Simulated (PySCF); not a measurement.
C₇H₁₄GeO.
Structure used (PBE0-D3(BJ)/def2-SVP), in Å, numbered top down from 1:
```xyz
23
C7H14GeO angstrom
C     -2.300   -0.117    1.011
C     -1.777    0.035   -0.407
C     -2.750    0.758   -1.315
O     -0.579    0.800   -0.420
C      0.597    0.229   -0.091
C      0.815   -1.062    0.247
C      2.206   -1.536    0.561
Ge     3.292    0.086    0.290
C      1.737    1.206   -0.143
H     -2.546    0.871    1.429
H     -3.211   -0.735    1.024
H     -1.555   -0.591    1.665
H     -1.562   -0.962   -0.835
H     -3.709    0.221   -1.363
H     -2.341    0.840   -2.332
H     -2.938    1.775   -0.937
H     -0.009   -1.778    0.301
H      2.528   -2.356   -0.103
H      2.296   -1.916    1.593
H      4.290   -0.029   -0.878
H      4.047    0.552    1.550
H      1.577    2.021    0.581
H      1.797    1.673   -1.139
```

Computed with PySCF at PBE0/pcSseg-1, non-relativistic, on one gas-phase PBE0-D3(BJ)/def2-SVP geometry that isn't relaxed in the solvent. The solvent is an IEF-PCM continuum (Bondi radii, 1.10 Å for H, scaled by 1.2). Specific hydrogen bonds and non-electrostatic terms are outside this model. Spin–orbit coupling is left out although an atom past zinc is present.

| run | E − E(gas) (kcal/mol) | HOMO (eV) | HOMO–LUMO gap (eV) | dipole (D) |
| --- | --- | --- | --- | --- |
| gas | 0.00 | -6.15 | 7.15 | 1.22 |
| P | -2.70 | -6.20 | 7.19 | 1.59 |
| Q | -1.18 | -6.15 | 7.17 | 1.37 |

Problem. The runs were made in benzene and methanol. Which run belongs to which solvent?

Solution. P = methanol, Q = benzene. The dielectric constants are 2.271 (benzene), 32.61 (methanol), and the energy falls further as ε rises. In this model the ground state sees the solvent through ε alone.

Problem. How constant is the ratio of the lowering to (ε − 1)/(2ε + 1)?

Solution. 
| solvent | (ε − 1)/(2ε + 1) | E − E(gas) (kcal/mol) | ratio (kcal/mol) | polarisation term (kcal/mol) |
| --- | --- | --- | --- | --- |
| benzene | 0.229 | -1.18 | -5.2 | -1.24 |
| methanol | 0.477 | -2.70 | -5.7 | -3.02 |

The ratio changes by +9.5 % in size from benzene to methanol. The polarisation term is half the interaction of the solute with the induced surface charges.

Hardware: Arm Neoverse V1, one thread, no GPU (shared host). Cost: 61 s of wall time, 1.6 GiB resident at most. This is the whole shielding run at PBE0/pcSseg-1 in methanol, SCF included.
